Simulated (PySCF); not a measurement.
# Correlation energy of Md⁷³⁺ (mendelevium, charge +73)

[Ar] 3d10, closed-shell 1S. Calculation: PySCF 2.14, in an even-tempered Gaussian basis (17 s from 25 bohr⁻², ratio 2.5; 13 p from 32 bohr⁻², ratio 2.5; 7 d from 32 bohr⁻², ratio 2.5; 4 f from 130 bohr⁻², ratio 2.7; 3 g from 190 bohr⁻², ratio 2.7); the spin-free X2C one-electron Hamiltonian (Gaussian nucleus). Frozen: [Ne]; 18 electrons correlated; the 24 highest virtual orbitals of each spin left out.

MP2 pair energies summed by pair of shells (mhartree):

```json
{"pair": "3d-3d", "energy": "-412.48", "share (%)": "51.0"}
{"pair": "3p-3d", "energy": "-226.95", "share (%)": "28.0"}
{"pair": "3p-3p", "energy": "-69.30", "share (%)": "8.6"}
{"pair": "3s-3d", "energy": "-60.03", "share (%)": "7.4"}
{"pair": "3s-3p", "energy": "-34.77", "share (%)": "4.3"}
{"pair": "3s-3s", "energy": "-5.86", "share (%)": "0.7"}
```

Total MP2 correlation energy: -809.39 mhartree.

At this charge the one-electron X2C treatment keeps the bare 1/r₁₂, with no two-electron picture change or Breit term. The effect here is smaller than on the frozen 1s shell; and a scalar Hamiltonian misses the large spin-orbit splitting of the p shells, which matters for ns² → np² pairs.
